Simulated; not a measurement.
All-electron atom: the terbium ion Tb2+ in [Kr] 4d10 4f9.5 5s1.5 5p6 (fractional occupations, a model configuration).

Calculated with a radial shooting solver on a logarithmic mesh with Libxc functionals: scalar-relativistic Kohn-Sham, SOGGA, spin-unpolarised, spherical densities, point nucleus.

Energy parts (hartree):
total: -11703.0536
kinetic: 12596.3951
electron-nucleus: -28577.5134
Hartree: 4529.2786
exchange-correlation: -251.2139

Orbitals (lengths in bohr, moments of r in powers of bohr; <r^-3> diverges for s and p1/2; r(90%) holds 90 % of the orbital's charge):
| orbital | occ. | eigenvalue (hartree) | <r^-3> | <r^2> | r(90%) |
|---|---|---|---|---|---|
| 1s | 2 | -1905.594 | - | 0.0006318 | 0.0389 |
| 2s | 2 | -316.2781 | - | 0.009892 | 0.142 |
| 2p | 6 | -281.1175 | 12100 | 0.007989 | 0.132 |
| 3s | 2 | -70.47874 | - | 0.06551 | 0.351 |
| 3p | 6 | -59.63692 | 2556 | 0.06573 | 0.356 |
| 3d | 10 | -45.50939 | 343.6 | 0.05508 | 0.337 |
| 4s | 2 | -14.31329 | - | 0.3316 | 0.779 |
| 4p | 6 | -10.74712 | 569.7 | 0.3754 | 0.836 |
| 4d | 10 | -5.85435 | 63.80 | 0.4540 | 0.941 |
| 4f | 9.5 | -0.58600 | 8.063 | 1.139 | 1.61 |
| 5s | 1.5 | -2.25155 | - | 1.985 | 1.92 |
| 5p | 6 | -1.41978 | 72.68 | 2.775 | 2.29 |
| 5d | 0 | -0.49758 | 3.394 | 7.171 | 3.84 |
| 6s | 0 | -0.52054 | - | 13.17 | 4.92 |

The highest occupied level is 4f at -15.946 eV. Summed over all electrons, <r^2> = 39.05 bohr^2, which gives a Langevin (diamagnetic) susceptibility term of -30.9 x 10^-6 cm^3/mol. The density falls to 0.001 e/bohr^3 at r = 3.46 bohr.

Time and hardware: the calculation behind this needed 0.15 s of wall time on one thread (processor not recorded).
